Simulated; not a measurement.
PBE against B3LYP (VWN5) for WHF5, multiplicity 1. Each level is taken at its own relaxed geometries (where no basis is named, def2-TZVP with def2 ECPs; DFT functionals carry a dispersion term only where D3 is named).

The structure compared is the lowest at B3LYP (VWN5) among those that both levels reach and that pass the checks made (modes over 15 cm⁻¹, clear bonding, no singlet with degenerate open orbitals and, where defined, T1 under 0.022 for singlets or 0.03 for open shells and <S²> within 0.1 of the pure value). Its geometry at B3LYP (VWN5):

```xyz
7

W     -0.0180     0.0077    -0.0676
H      0.3129    -0.3409     1.5751
F      0.2723    -0.2539    -1.9007
F      1.8246     0.2064     0.0113
F     -0.1176     1.8282     0.2104
F     -1.8430     0.0804     0.1884
F     -0.1945    -1.8382    -0.0167
```
Charge 0, spin multiplicity 1.

At PBE another end (distorted trigonal prismatic; that end against this one: sorted bond angles differing by up to 35°; Cs) lies 0.2 kcal/mol lower; it is left out because the other level gives no like end that passes the checks.

```tsv
quantity	PBE	B3LYP (VWN5)	PBE − B3LYP (VWN5)
mean F–W bond (Å)	1.864	1.855	+0.010
mean W–H bond (Å)	1.722	1.712	+0.011
highest mode (cm⁻¹)	1977	2040	-63
harmonic zero-point energy (kcal/mol)	11.82	12.19	-0.37
```

The ab initio and DFT runs are restricted. Only some starts were tried; other isomers or loose complexes may lie lower. Modes are matched by rank, not by symmetry. 

B3LYP (VWN5) is itself an approximate functional, so these are differences between two approximations. Differences are taken before rounding.
Like structures have the same bonds, angles within 12° and torsions within 30°; open shells and d-metal species must also agree within 0.045 Å and 12 % in the top mode, and such a diatomic may not be both longer by over 0.015 Å and stiffer by over 3 % at one level, to screen out the grossest mismatches of electronic state.
Spin–orbit coupling is left out, which matters for heavy atoms.
Bonds are judged by distance (1.2 times the sum of covalent radii, 1.32 for bridging hydrogen, 1.5 where pieces are held stiffly; atoms across a flat four-ring of two O, N, S or halogen bridges, and doubly bridged s-block atoms, are not joined).
